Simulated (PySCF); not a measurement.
**Radial density of Po⁺ (polonium, charge +1)**

UHF, [Xe] 4f14 5d10 6s1 6p4, 6s spin antiparallel (an excited configuration). All numbers are calculated (PySCF 2.14, the spin-free X2C one-electron Hamiltonian (Gaussian nucleus), in ANO-RCC-VTZP (8s7p5d3f2g, 93 functions)).

```csv
r (bohr),4πr²ρ (e/bohr),4πr²(ρα − ρβ)
0.0187,103.6,0.0129
0.0315,131.1,0.0086
0.0529,157.7,-0.0073
0.0890,125.3,0.0045
0.150,145.7,0.0010
0.252,86.85,-0.0112
0.424,85.51,0.0062
0.713,30.08,0.0405
1.20,15.27,-0.1928
2.02,3.909,0.2722
3.39,1.032,0.4034
5.70,0.05201,0.0320
9.59,6.829e-05,0.0000
```

Densities and radii are taken from the X2C orbitals without a picture-change correction, which distorts them close to the nucleus.

Spin-orbit coupling is strong in this species (close to jj coupling), so the high-spin LS determinant is a model state, not a physical level. With the s spin flipped the determinant is a mixture of two multiplicities, not a spectroscopic state.
